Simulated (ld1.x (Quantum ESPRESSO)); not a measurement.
# Ce (Z = 58): PAW pseudisation with BLYP, scalar-relativistic reference atom.

ld1.x (Quantum ESPRESSO) 7.5 was run on this input:

```
&input
   title='Ce', zed=58., rel=1, dft='BLYP', iswitch=3,
   config='[Xe] 4f1 5d1 6s2 6p0',
   nld=4, rlderiv=3.50, eminld=-5.0, emaxld=5.0, deld=0.02
 /
 &inputp
   pseudotype=3, lpaw=.true., tm=.true., lloc=-1, rcloc=2.05,
   nlcc=.true., new_core_ps=.true.,
   which_augfun='BESSEL', rmatch_augfun=1.20,
   file_pseudopw='Ce.UPF', file_wfcaegen='ae.wfc', file_wfcncgen='nc.wfc', file_beta='beta', file_chi='chi', file_wfcusgen='us.wfc'
 /
8
5S  1  0   2.00   0.00  2.80  3.00  0.0
6S  2  0   2.00   0.00  2.80  3.00  0.0
5P  2  1   6.00   0.00  2.55  3.15  0.0
6P  3  1   0.00   0.00  2.55  3.15  0.0
5D  3  2   1.00   0.00  2.70  3.20  0.0
5D  3  2   0.00   0.40  2.70  3.20  0.0
4F  4  3   1.00   0.00  1.65  2.00  0.0
4F  4  3   0.00   3.45  1.65  2.00  0.0
 &test
   configts(1)='4f1 5s2 5p6 5d1 6s2 6p0'
 /
```

Command:

```bash
ld1.x < Ce.in > Ce.out
```

The program printed (shortened: banner, matrices, multipoles, cross overlaps and the repeated all-electron block are left out):

```
Program LD1 v.7.5
     --------------------------- All-electron run ----------------------------

     Ce
     scalar relativistic calculation

     atomic number is 58.00
     dft =BLYP   lsd =0 sic =0 latt =0  beta=0.20 tr2=1.0E-14
     Exchange-correlation= BLYP
                           (   1   3   1   3   0   0   0)
     mesh =1255 r(mesh) = 100.94310 a.u. xmin = -7.00 dx = 0.01250
     1 Ry =  13.60569312 eV, c = 137.03599908

     n l     nl                  e(Ry)          e(Ha)          e(eV)
     1 0     1S 1( 2.00)     -2960.2597     -1480.1298    -40276.3850
     2 0     2S 1( 2.00)      -473.9672      -236.9836     -6448.6523
     2 1     2P 1( 6.00)      -424.4985      -212.2492     -5775.5962
     3 0     3S 1( 2.00)      -102.0282       -51.0141     -1388.1640
     3 1     3P 1( 6.00)       -86.2992       -43.1496     -1174.1605
     4 0     4S 1( 2.00)       -20.6185       -10.3092      -280.5288
     4 1     4P 1( 6.00)       -15.4843        -7.7422      -210.6752
     3 2     3D 1(10.00)       -63.9524       -31.9762      -870.1163
     5 0     5S 1( 2.00)        -2.9666        -1.4833       -40.3625
     5 1     5P 1( 6.00)        -1.6880        -0.8440       -22.9662
     4 2     4D 1(10.00)        -8.0979        -4.0490      -110.1778
     4 3     4F 1( 1.00)        -0.3786        -0.1893        -5.1509
     5 2     5D 1( 1.00)        -0.2110        -0.1055        -2.8710
     6 0     6S 1( 2.00)        -0.2638        -0.1319        -3.5897
     6 1     6P 1( 0.00)        -0.0882        -0.0441        -1.1995

     final scf error:  9.6E-15 reached in  37 iterations

     Etot =  -17722.413588 Ry,   -8861.206794 Ha, -241125.720673 eV

     Ekin =   18785.749501 Ry,    9392.874750 Ha,  255593.142791 eV
     Encl =  -42928.656852 Ry,  -21464.328426 Ha, -584074.131307 eV
     Eh   =    6840.375810 Ry,    3420.187905 Ha,   93068.054118 eV
     Exc  =    -419.882047 Ry,    -209.941023 Ha,   -5712.786275 eV

     normalization and overlap integrals

     s(1S/1S) =  1.000000  <r> =   0.0246  <r2> =    0.0008  r(max) =   0.0158
     s(2S/2S) =  1.000000  <r> =   0.1052  <r2> =    0.0131  r(max) =   0.0887
     s(2P/2P) =  1.000000  <r> =   0.0924  <r2> =    0.0104  r(max) =   0.0717
     s(3S/3S) =  1.000000  <r> =   0.2787  <r2> =    0.0887  r(max) =   0.2534
     s(3P/3P) =  1.000000  <r> =   0.2767  <r2> =    0.0888  r(max) =   0.2502
     s(4S/4S) =  1.000000  <r> =   0.6373  <r2> =    0.4582  r(max) =   0.5928
     s(4P/4P) =  1.000000  <r> =   0.6749  <r2> =    0.5177  r(max) =   0.6154
     s(3D/3D) =  1.000000  <r> =   0.2536  <r2> =    0.0758  r(max) =   0.2049
     s(5S/5S) =  1.000000  <r> =   1.5163  <r2> =    2.5837  r(max) =   1.3697
     s(5P/5P) =  1.000000  <r> =   1.7613  <r2> =    3.5187  r(max) =   1.5520
     s(4D/4D) =  1.000000  <r> =   0.7445  <r2> =    0.6427  r(max) =   0.6551
     s(4F/4F) =  1.000000  <r> =   1.1062  <r2> =    1.6321  r(max) =   0.7061
     s(5D/5D) =  1.000000  <r> =   2.9636  <r2> =   10.6471  r(max) =   2.1751
     s(6S/6S) =  1.000000  <r> =   4.3452  <r2> =   21.4439  r(max) =   3.7231
     s(6P/6P) =  1.000000  <r> =   6.0921  <r2> =   42.8975  r(max) =   4.9632

     ------------------------ End of All-electron run ------------------------

     --------------------- Generating PAW atomic setup --------------------

      Generating local potential from pseudized AE potential:
      Matching radius rcloc =   2.0500

      Local pseudo, rcloc= 2.043 Estimated cut-off energy=     5.99 Ry

      Computing core charge for nlcc:

       r > 1.09 : true rho core
      Core charge pseudized with two Bessel functions
      Integrated core pseudo-charge :  21.68
      Wfc-us  5S rcutus= 2.973  Estimated cut-off energy=     6.58 Ry
      Wfc-us  6S rcutus= 2.973  Estimated cut-off energy=    13.42 Ry
      Wfc-us  5P rcutus= 3.125  Estimated cut-off energy=     8.95 Ry
      Wfc-us  6P rcutus= 3.125  Estimated cut-off energy=    16.77 Ry
      Wfc-us  5D rcutus= 3.205  Estimated cut-off energy=    11.20 Ry
      Wfc-us  5D rcutus= 3.205  Estimated cut-off energy=    15.92 Ry
      Wfc-us  4F rcutus= 1.993  Estimated cut-off energy=    40.33 Ry
      Wfc-us  4F rcutus= 1.993  Estimated cut-off energy=    38.17 Ry

     Required augmentation: BESSEL   radius:    1.200000
     Suggested rho cutoff for augmentation: 105.82 Ry

     Estimated PAW energy = -483.092208 Ryd

     ------------------- End of pseudopotential generation -------------------

     Computing logarithmic derivative in   3.51953
     Computing logarithmic derivative in   3.51953
     Computing the partial wave expansion
     R is outside the sphere for l=    0 j= 0.00
     R is outside the sphere for l=    0 j= 0.00
     R is outside the sphere for l=    1 j= 0.00
     R is outside the sphere for l=    1 j= 0.00
     R is outside the sphere for l=    2 j= 0.00
     R is outside the sphere for l=    2 j= 0.00
     R is outside the sphere for l=    3 j= 0.00
     R is outside the sphere for l=    3 j= 0.00

     ---------------------- Testing the pseudopotential ----------------------

     Ce
     scalar relativistic calculation

     atomic number is 58.00   valence charge is 12.00
     dft = SLA  LYP  B88  BLYP   lsd =0 sic =0 latt =0  beta=0.20 tr2=1.0E-14
     mesh =1255 r(mesh) = 100.94310 xmin = -7.00 dx = 0.01250

     n l     nl             e AE (Ry)        e PS (Ry)    De AE-PS (Ry)
     4 3     4F   1( 1.00)       -0.37858       -0.37856       -0.00002
     1 0     5S   1( 2.00)       -2.96659       -2.96657       -0.00002
     2 1     5P   1( 6.00)       -1.68798       -1.68797       -0.00002
     3 2     5D   1( 1.00)       -0.21101       -0.21100       -0.00001
     2 0     6S   1( 2.00)       -0.26384       -0.26384       -0.00000
     3 1     6P   1( 0.00)       -0.08816       -0.08816       -0.00000

     eps = 8.1E-15  iter = 21

     Etot =  -17722.413588 Ry,   -8861.206794 Ha, -241125.720673 eV
     Etotps =  -483.092193 Ry,    -241.546097 Ha,   -6572.804134 eV

     Ekin =     138.930955 Ry,      69.465477 Ha,    1890.251933 eV
     Encl =    -265.062527 Ry,    -132.531264 Ha,   -3606.359403 eV
     Ehrt =      62.921423 Ry,      31.460711 Ha,     856.089570 eV
     Ecxc =    -419.882044 Ry,    -209.941022 Ha,   -5712.786233 eV
     (Ecc =     -61.379951 Ry,     -30.689976 Ha,    -835.116778 eV)

     ---------------------- End of pseudopotential test ----------------------
```

The ghost test of this file was not conclusive. Its overlap operator is not positive definite in a basis up to 400 Ry (lowest eigenvalue p -0.27), so the file is unfit for use: the generalised eigenproblem breaks down once the basis is large enough, and its test numbers describe a broken file.

Generation and configuration tests took about 3.1 s on one core of a shared server CPU.

Transferability test of the new file with ld1.x, input:

```
&input
   title='Ce', zed=58., rel=1, dft='BLYP', iswitch=2,
   config='[Xe] 4f1 5d1 6s2 6p0'
 /
 &test
   file_pseudo='Ce.UPF', nconf=8,
   configts(1)='4f1 5s2 5p6 5d1 6s2 6p0',
   configts(2)='4f1 5s2 5p6 5d1 6s1 6p0',
   configts(3)='4f1 5s2 5p6 5d1 6s0 6p0',
   configts(4)='4f1 5s2 5p6 5d0 6s0 6p0',
   configts(5)='4f1 5s2 5p6 5d1 6s0 6p1',
   configts(6)='4f1 5s2 5p6 5d1 6s1.5 6p0',
   configts(7)='4f1 5s1 5p6 5d1 6s2 6p0',
   configts(8)='4f2 5s2 5p6 5d0 6s1 6p0'
 /
```

```bash
ld1.x < Ce.test.in > Ce.test.out
```

Pseudopotential blocks of its output, shortened (energy terms left out):

```
     ---------------------- Testing the pseudopotential ----------------------

     n l     nl             e AE (Ry)        e PS (Ry)    De AE-PS (Ry)
     4 3     4F   1( 1.00)       -0.37858       -0.37856       -0.00002
     1 0     5S   1( 2.00)       -2.96659       -2.96657       -0.00002
     2 1     5P   1( 6.00)       -1.68798       -1.68797       -0.00002
     3 2     5D   1( 1.00)       -0.21101       -0.21100       -0.00001
     2 0     6S   1( 2.00)       -0.26384       -0.26384       -0.00000
     3 1     6P   1( 0.00)       -0.08816       -0.08816       -0.00000

     eps = 4.5E-15  iter = 19

     Etot =  -17722.413589 Ry,   -8861.206795 Ha, -241125.720694 eV
     Etotps =  -483.092194 Ry,    -241.546097 Ha,   -6572.804140 eV

     ---------------------- End of pseudopotential test ----------------------
```

The test run then stopped with an error in new_paw_hamiltonian: “negative rho”.
